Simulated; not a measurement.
Reactions of C2H5F3Sn (`C[CH2][Sn]([F])([F])[F]`).

Isolated molecules relaxed with PBE0-D4/def2-TZVP; ΔE leaves out vibrations. CCSD(T)/CBS adds triple-zeta CCSD(T) − MP2 to the extrapolated MP2 energy (def2 sets, frozen cores). This one scheme is used for every species, atoms too. For atomizations the MP2-based limit and the directly extrapolated one differ by several kJ/mol either way, and by 10 to 25 for some Ge, Se and Sn compounds, so smaller differences from it don't rank the levels. DFT in def2-TZVPP. Open shells (•) are unrestricted, without spin–orbit coupling. Spin–orbit coupling would lower the free atoms: a little for C, F; strongly for Sn. def2 core potentials past Kr. Bonds to Se, Sn, Te are less sure, by a few kJ/mol each and by 10 to 20 or more in all where they break to atoms, as the def2 sets lack core-valence functions. Scalar relativity is left out up to krypton. One conformer a species, not always the lowest.

| reaction | B97M-V (kJ/mol) | ωB97X-V (kJ/mol) | revPBE-D4 (kJ/mol) | HF/CBS(def2) (kJ/mol) |
| --- | --- | --- | --- | --- |
| `C[CH2][Sn]([F])([F])[F]` + `CC(C)C` → `CC(C)(C)[CH2][Sn]([F])([F])[F]` + CH₄ | -27 | -24 | -26 | 1 |
| `C[CH2][Sn]([F])([F])[F]` → 2 C• + 3 F• + 5 H• + Sn• | 4114 | 4107 | 4060 | 2971 |
| `C[CH2][Sn]([F])([F])[F]` + `OC(F)[TeH]` → `COC(F)[TeH]` + `[CH3][Sn]([F])([F])[F]` | 37 | 35 | 45 | 28 |
| `C[CH2][Sn]([F])([F])[F]` + H₂ → `[CH3][Sn]([F])([F])[F]` + CH₄ | -86 | -78 | -68 | -97 |
| `C[CH2][Sn]([F])([F])[F]` + `CCSS` → `CCSSCC` + `[F][SnH]([F])[F]` | 24 | 31 | 28 | 35 |
| `C[CH2][Sn]([F])([F])[F]` → `[F][Sn][F]` + `CCF` | 70 | 71 | 50 | 53 |
| `C[CH2][Sn]([F])([F])[F]` → `[CH3][Sn]([F])([F])[F]` + `[CH2]` (triplet) | 425 | 437 | 422 | 277 |
| `C[CH2][Sn]([F])([F])[F]` + H₂ → `[F][SnH]([F])[F]` + ethane | -34 | -23 | -10 | -50 |
| `C[CH2][Sn]([F])([F])[F]` → `[F][SnH]([F])[F]` + ethylene | 142 | 157 | 154 | 113 |
| `C[CH2][Sn]([F])([F])[F]` + H₂Se → `[F][Sn]([F])([F])[SeH]` + ethane | -79 | -72 | -74 | -85 |

Problem. Give the CCSD(T)/CBS values in the same order. (Best estimate.)

Solution. Computed: -29, 4126, 41, -76, 37, 79, 427, -12, 153, -72 kJ/mol.

Largest T1 diagnostic: 0.017, for `[F][Sn][F]`.

Wall-clock times of runs on species here (2 to 20 atoms): revPBE-D4/def2-TZVPP single point (18 runs), 0.1 to 3.5 s each on 2 to 4 threads, plus one NVIDIA H100 GPU for 2 of the runs; PBE0-D4/def2-TZVP vibrational analysis (17 runs), 0.15 s to 4.1 min each on 2 to 4 threads, plus one NVIDIA H100 GPU for one of the runs. They ran on various AMD EPYC, Arm Neoverse and Intel Xeon processors (where recorded). Some hosts and some GPUs were shared, so the times are rough. The program was a development build.
